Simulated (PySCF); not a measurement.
Intended: CH, charge +1, singlet, at a GFN2-xTB geometry (a state made from the parent by changing its charge), CASSCF(2,4)/cc-pVDZ (PySCF).

Here is a job for PySCF.
```python
from pyscf import gto, scf, mcscf
import numpy

mol = gto.Mole()
mol.atom = '''
    C    -0.00000000   -0.00000000   -0.17147693
    H     0.00000000    0.00000000    1.02886157
'''
mol.basis = 'cc-pvdz'
mol.charge = 1
mol.verbose = 4
mol.build()

mf = scf.RHF(mol)
mf.kernel()
mc = mcscf.CASSCF(mf, 20, 2)
mc.fix_spin_(ss=0.0)
mc.kernel()
occ = numpy.linalg.eigvalsh(mc.fcisolver.make_rdm1(mc.ci, mc.ncas, mc.nelecas))[::-1]
ss = mc.fcisolver.spin_square(mc.ci, mc.ncas, mc.nelecas)[0]
print('natural occupations', occ.round(4), ' <S^2>', round(ss, 4))
```

It wrote (shortened):

```
number of NR pGTOs = 33
number of NR cGTOs = 19
basis = cc-pvdz
ecp = {}

******** <class 'pyscf.scf.hf.RHF'> ********
method = RHF
initial guess = minao
damping factor = 0
level_shift factor = 0
DIIS = <class 'pyscf.scf.diis.CDIIS'>
diis_start_cycle = 1
diis_space = 8
diis_damp = 0
SCF conv_tol = 1e-09
SCF conv_tol_grad = None
SCF max_cycles = 50
direct_scf = True
direct_scf_tol = 1e-13
Set gradient conv threshold to 3.16228e-05
Initial guess from minao.
init E= -37.8735794715786
  HOMO = -0.257943674664967  LUMO = -0.0583928278695021  gap/eV = 5.43006
cycle= 1 E= -37.8019396982141  delta_E= 0.0716  |g|= 0.461  |ddm|= 1.17
  HOMO = -0.935253179209428  LUMO = -0.452656351573495  gap/eV = 13.13213
cycle= 2 E= -37.8955019828727  delta_E= -0.0936  |g|= 0.0684  |ddm|= 0.751
  HOMO = -0.864614841602362  LUMO = -0.331874993598344  gap/eV = 14.49659
cycle= 3 E= -37.8973432593686  delta_E= -0.00184  |g|= 0.0188  |ddm|=  0.1
  HOMO = -0.864468268153955  LUMO = -0.328220990055492  gap/eV = 14.59203
cycle= 4 E= -37.897571423044  delta_E= -0.000228  |g|= 0.00272  |ddm|= 0.0426
  HOMO = -0.864497816871478  LUMO = -0.328081522171194  gap/eV = 14.59663
cycle= 5 E= -37.8975767427161  delta_E= -5.32e-06  |g|= 0.000184  |ddm|= 0.00658
  HOMO = -0.864528725220373  LUMO = -0.328054030470534  gap/eV = 14.59822
cycle= 6 E= -37.8975767590819  delta_E= -1.64e-08  |g|= 1.58e-05  |ddm|= 0.000472
  HOMO = -0.864529205175596  LUMO = -0.328057756852387  gap/eV = 14.59813
cycle= 7 E= -37.8975767591725  delta_E= -9.06e-11  |g|= 1.26e-06  |ddm|= 4.53e-05
  HOMO = -0.864528998362069  LUMO = -0.328057314366622  gap/eV = 14.59814
Extra cycle  E= -37.8975767591731  delta_E= -6.68e-13  |g|= 3.49e-07  |ddm|= 2.27e-06
converged SCF energy = -37.8975767591731
Traceback (most recent call last):
  File "input.py", line 18, in <module>
  File "site-packages/pyscf/mcscf/mc1step.py", line 870, in kernel
  File "site-packages/pyscf/mcscf/casci.py", line 878, in check_sanity
AssertionError
```

Problem. Why isn't this the intended calculation, and what should change?

Solution. The active space reaches past the basis. The run stops with an error: `AssertionError`. Mend: 4 orbitals.
```diff
 mf.kernel()
-mc = mcscf.CASSCF(mf, 20, 2)
+mc = mcscf.CASSCF(mf, 4, 2)
 mc.fix_spin_(ss=0.0)
```
The mended run converges to -37.94876 Eh.
